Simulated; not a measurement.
`C=[CH][Zn][SiH3]` + HCl → `[SiH3][Zn][Cl]` + ethylene  (ligand exchange at a Zn–C bond)

Calculated with an electronic-structure code (gas phase, PBE0-D4/def2-TZVP geometries, no zero-point term in ΔE). CCSD(T)/CBS is the MP2 limit (def2-TZVPP, def2-QZVPP) plus CCSD(T) − MP2 in def2-TZVPP, frozen cores. This one scheme is used for every species. DFT in def2-TZVPP. Scalar relativity is left out up to krypton. Each species was taken in one conformer, which may not be the lowest.

`C=[CH][Zn][SiH3]`:

Cartesian coordinates in Å:
```
C -0.540 -1.261 2.201
C -0.073 -1.490 0.973
Zn 0.145 -0.103 -0.364
Si 0.397 1.621 -1.974
H -0.656 -2.053 2.940
H -0.834 -0.271 2.543
H 0.190 -2.524 0.746
H 1.485 2.575 -1.610
H 0.733 1.079 -3.323
H -0.848 2.427 -2.132
```

HCl:

Z-matrix (Å, degrees):
```
Cl
H 1 1.279
```

`[SiH3][Zn][Cl]`:

Cartesian coordinates in Å:
```
Si 0.669 -0.109 0.551
Zn -1.130 0.184 -0.932
Cl -2.750 0.448 -2.267
H 0.890 1.122 1.357
H 0.399 -1.235 1.485
H 1.922 -0.410 -0.193
```

`C=C`:

Z-matrix (Å, degrees):
```
C
C 1 1.323
H 1 1.085 2 121.7
H 1 1.085 2 121.7 3 -180.0
H 2 1.085 1 121.7 3 -0.0
H 2 1.085 1 121.7 3 -180.0
```

```json
{"level": "r2SCAN0-D4", "ΔE (kJ/mol)": "-172.0"}
{"level": "CCSD/CBS(def2)", "ΔE (kJ/mol)": "-174.0"}
```

(1) What does CCSD(T)/CBS give? (Best estimate.)

Largest T1 diagnostic among the species: 0.014.

Results:

(1) Computed: -168.9 kJ/mol. The listed levels differ from it by -3.1, -5.1 kJ/mol.

From BLYP to BHLYP (50 % exact exchange), in def2-TZVPP and without D4, ΔE moves by −16.6 kJ/mol. The D4 term adds +3.1 kJ/mol with B3LYP and +1.7 kJ/mol with PBE0; it sums over pairs of atoms, weighted by their polarisabilities, and B3LYP, whose exchange is more repulsive, gets the larger term. At CCSD(T), def2-SVP lies +14.7 kJ/mol from the extrapolated value and def2-TZVPP +11.8 kJ/mol.

CCSD(T)/CBS has its own doubt, a few kJ/mol, so smaller differences from it don't rank the levels.

B3LYP here is the variant with VWN-RPA as its local correlation; programs differ in this.

Wall-clock times of runs on species here (2 to 10 atoms): CCSD(T)/def2-SVP single point (2 runs), 0.1 to 0.35 s each on 2 threads; PBE0-D4/def2-TZVPP single point (4 runs), 0.2 to 3.3 s each on 2 to 4 threads; CCSD(T)/def2-QZVPP single point (2 runs), 0.95 to 7 s each on 2 threads, plus one NVIDIA H100 GPU for one of the runs; PBE0-D4/def2-TZVP vibrational analysis (4 runs), 1.5 s to 1.9 min each on 2 to 4 threads. They ran on various AMD EPYC and Arm Neoverse processors (where recorded). Some hosts and some GPUs were shared, so the times are rough. The program was a development build.
